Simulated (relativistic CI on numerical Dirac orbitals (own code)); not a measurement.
No⁵⁺: computed level list

Computed by Dirac-Coulomb-Breit CI, separate exchange-only KLI orbitals for each configuration, model QED (radiative potential, 1s self-energy scaled to tabulated hydrogen-like ionisation energies), valence Slater integrals scaled by 0.75 (own radial code, finite nucleus).

CI space (outside the closed core [Rn]): 5f¹¹.

The lowest level is 5f¹¹ ⁴I°15/2, with 87 % of that term; Hund's rules for 5f¹¹ give ⁴I° with J = 15/2, in agreement.

```
No.  Configuration  Term     J   E (eV)    %  Landé g
  1           5f¹¹   ⁴I°  15/2   0.0000   87    1.181
  2           5f¹¹   ²G°   9/2   1.1346   43    1.146
  3           5f¹¹   ²H°  11/2   1.4569   54    1.118
  4           5f¹¹   ²P°   3/2   1.8170   37    1.239
  5           5f¹¹   ⁴I°  13/2   2.1146   96    1.100
  6           5f¹¹   ²D°   5/2   2.8981   53    1.135
  7           5f¹¹   ²H°   9/2   3.0968   35    1.004
  8           5f¹¹   ⁴F°   7/2   3.3860   70    1.209
  9           5f¹¹   ⁴G°  11/2   3.3979   48    1.125
 10           5f¹¹   ²G°   7/2   3.6398   41    1.030
 11           5f¹¹   ⁴S°   3/2   3.6694   48    1.275
 12           5f¹¹   ²K°  15/2   3.8726   71    1.062
 13           5f¹¹   ⁴G°   9/2   4.1089   66    1.167
 14           5f¹¹   ²D°   5/2   4.5247   42    1.172
 15           5f¹¹   ²P°   1/2   4.7029   83    0.552
 16           5f¹¹   ²K°  13/2   4.8416   50    1.005
 17           5f¹¹   ²H°  11/2   4.9048   54    1.046
 18           5f¹¹   ⁴D°   3/2   5.1104   30    0.991
 19           5f¹¹   ⁴G°   5/2   5.2058   47    0.836
 20           5f¹¹   ⁴D°   7/2   5.2327   73    1.317
 21           5f¹¹   ²I°  11/2   5.2536   49    1.023
 22           5f¹¹   ²L°  17/2   5.3500  100    1.058
 23           5f¹¹   ⁴I°   9/2   5.4065   43    0.971
 24           5f¹¹   ²G°   7/2   6.2624   49    0.965
 25           5f¹¹   ²H°   9/2   6.3141   76    0.957
 26           5f¹¹   ²D°   5/2   6.3738   46    1.038
 27           5f¹¹   ⁴D°   3/2   6.5662   28    1.093
 28           5f¹¹   ²I°  13/2   6.7651   50    1.010
 29           5f¹¹   ²D°   3/2   7.4316   42    1.022
 30           5f¹¹   ²L°  15/2   7.4508   84    0.961
 31           5f¹¹   ⁴D°   5/2   7.6229   43    1.110
 32           5f¹¹   ⁴D°   1/2   7.7045   83    0.108
 33           5f¹¹   ²G°   7/2   7.7210   45    1.020
 34           5f¹¹   ²H°   9/2   7.8910   47    0.942
 35           5f¹¹   ²H°  11/2   7.9025   53    1.026
 36           5f¹¹   ²F°   7/2   7.9745   49    1.037
 37           5f¹¹   ²F°   5/2   9.4116   77    0.911
 38           5f¹¹   ²G°   9/2   9.5229   80    1.077
 39           5f¹¹   ²D°   3/2   9.7879   60    0.907
 40           5f¹¹   ²F°   5/2  11.6340   81    0.876
 41           5f¹¹   ²F°   7/2  12.2666   90    1.129
```

Energies count from the lowest computed level; ° marks odd parity.

The mean weight of the leading LS term, summed over parents, in these 41 levels is 59 %, and that of the leading jj configuration (from the same eigenvectors) 84 %, so jj coupling describes them better and the LS labels are nominal.

One configuration and one scale for all Slater integrals: terms of lower spin can come out thousands of cm⁻¹ low, and their order can be wrong.

LS names give the leading component of a level, which can be under half, so a name can repeat, a term be missing and a line seem to break the LS rules.

Cost: the calculation behind this needed 0.13 s on one thread (processor not recorded).
